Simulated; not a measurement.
Polarisability of the hassium ion Hs6+, [Rn] 5f14 6d2, at imaginary frequency. Method: scalar-relativistic Kohn-Sham, PBE, spin-polarised, spherical densities, finite nucleus; open shells are filled with parallel spins first (spin-orbit coupling, left out, can overturn this in heavy ions); Fermi nuclear charge, rms radius 5.97 fm (estimated from 0.836 A^(1/3) + 0.57 fm); computed with a radial shooting solver on a logarithmic mesh with Libxc functionals. Response by self-consistent Sternheimer equations with the Hartree and adiabatic LDA kernel, the relativistic mass of each level held fixed and spin-orbit coupling left out.

w (hartree)  alpha1(iw) (bohr^3)
0.00266                    3.821
0.0143                     3.820
0.0360                     3.818
0.0697                     3.811
0.118                      3.793
0.186                      3.753
0.280                      3.674
0.413                      3.527
0.605                      3.279
0.892                      2.897
1.35                       2.367
2.12                       1.713
3.59                       1.031
6.94                      0.4601
17.5                      0.1135

Static values: alpha1 = 3.821 bohr^3 (0.5662 angstrom^3; uncoupled 6.304). C6 = 21.03, triple-dipole C9 = 54.62 atomic units. One-pole (London) frequency 4 C6 / (3 alpha1^2) = 1.921 hartree, against 2.594 for minus the highest occupied eigenvalue.

Run time: the run behind this took 4 s on one thread (processor not recorded).
